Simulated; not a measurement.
Results of a calculation; reference values are marked as such.
All-electron atom: the uranium ion U1.375+ in [Ar] 3d10 4s1.625 4p6 4d10 4f14 5s2 5p6 5d10 5f3 6s2 6p6 7s2 (fractional occupations, a model configuration). Code: a radial shooting solver on a logarithmic mesh with Libxc functionals. Model: Dirac Kohn-Sham, LDA (Slater exchange, Perdew-Wang correlation), spin-unpolarised, spherical densities, finite nucleus; open shells fill j = l - 1/2 first; Fermi nuclear charge, rms radius 5.8571 fm.

Unscreened Slater integrals over Kohn-Sham orbitals (cm^-1). Large and small components are both included. Empty in this configuration: 5f7/2.

integral,value
"F0(7s1/2,7s1/2)",56115
"F0(7s1/2,5f5/2)",69977
"G3(7s1/2,5f5/2)",5096.9
"F0(7s1/2,6p3/2)",67482
"G1(7s1/2,6p3/2)",8392.6
"F0(7s1/2,6p1/2)",68690
"G1(7s1/2,6p1/2)",5173.8
"F0(7s1/2,5f7/2)",69778
"G3(7s1/2,5f7/2)",5378.5
"F0(5f5/2,5f5/2)",146000
"F2(5f5/2,5f5/2)",71867
"F4(5f5/2,5f5/2)",46563
"F0(5f5/2,6p3/2)",119300
"F2(5f5/2,6p3/2)",53675
"G2(5f5/2,6p3/2)",36616
"G4(5f5/2,6p3/2)",26865
"F0(5f5/2,6p1/2)",130300
"G2(5f5/2,6p1/2)",47582
"F0(5f5/2,5f7/2)",144150
"F2(5f5/2,5f7/2)",70856
"F4(5f5/2,5f7/2)",45872
"G2(5f5/2,5f7/2)",70783
"G4(5f5/2,5f7/2)",45834
"G6(5f5/2,5f7/2)",33494
"F0(6p3/2,6p3/2)",106930
"F2(6p3/2,6p3/2)",58480
"F0(6p3/2,6p1/2)",113380
"G2(6p3/2,6p1/2)",58519
"F0(6p3/2,5f7/2)",118380
"F2(6p3/2,5f7/2)",53912
"G2(6p3/2,5f7/2)",37691
"G4(6p3/2,5f7/2)",27507
"F0(6p1/2,6p1/2)",121740
"F0(6p1/2,5f7/2)",129090
"G4(6p1/2,5f7/2)",34636
"F0(5f7/2,5f7/2)",142360
"F2(5f7/2,5f7/2)",69924
"F4(5f7/2,5f7/2)",45244
"F6(5f7/2,5f7/2)",33051

The run behind this needed 0.2 s (wall time) on one thread (processor not recorded).
